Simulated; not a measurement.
CH7AlSiTe (`[CH3][AlH][Te][SiH3]`). Charge 0, multiplicity 1. Te: def2 effective core potential. The geometry is a stationary point of PBE0-D4/def2-TZVP. It is one conformer, not always the lowest.

```xyz
11

C    -0.956   -1.415   -0.455
Al    0.737   -0.926   -1.284
Te    2.062    1.117   -0.591
Si    0.411    1.787    1.154
H    -1.756   -1.389   -1.202
H    -0.906   -2.444   -0.084
H    -1.251   -0.771    0.375
H     1.393   -1.778   -2.449
H     0.261    0.731    2.186
H     0.927    3.024    1.791
H    -0.921    2.063    0.556
```

**Question.** What is the dipole moment at B3LYP/def2-TZVPP? (Estimate.)

**Answer.** The calculation gave: 1.32 D, with components (-1.14, -0.54, 0.38) D in this frame, pointing from negative to positive charge.

**Question.** And with PBE, r2SCAN, ωB97M-V? (Estimate.)

**Answer.** The program gave: PBE 1.26 D, r2SCAN 1.38 D, ωB97M-V 1.47 D.

**Question.** Give the Mulliken charges with B3LYP, r2SCAN, ωB97M-V in def2-TZVPP. (An estimate is asked.)

**Answer.** The program gave:
| atom | B3LYP | r2SCAN | ωB97M-V |
| --- | --- | --- | --- |
| C1 | -0.42 | -0.38 | -0.50 |
| Al2 | 0.42 | 0.48 | 0.42 |
| Te3 | -0.16 | -0.19 | -0.18 |
| Si4 | 0.15 | 0.19 | 0.04 |
| H5 | 0.10 | 0.08 | 0.12 |
| H6 | 0.10 | 0.08 | 0.12 |
| H7 | 0.10 | 0.07 | 0.11 |
| H8 | -0.13 | -0.15 | -0.10 |
| H9 | -0.05 | -0.05 | -0.01 |
| H10 | -0.05 | -0.06 | -0.01 |
| H11 | -0.05 | -0.05 | 0.00 |

B3LYP here is the variant with VWN-RPA as its local correlation; programs differ in this.

Wall times of runs on this molecule (11 atoms): PBE0-D4/def2-TZVPP single point, 5.5 s; wB97M-V/def2-TZVPP single point, 18 s; PBE0-D4/def2-TZVP relaxation, 31 s. They ran on 4 threads of Arm Neoverse V1. The hosts were shared, so the times are rough. The program was a development build.
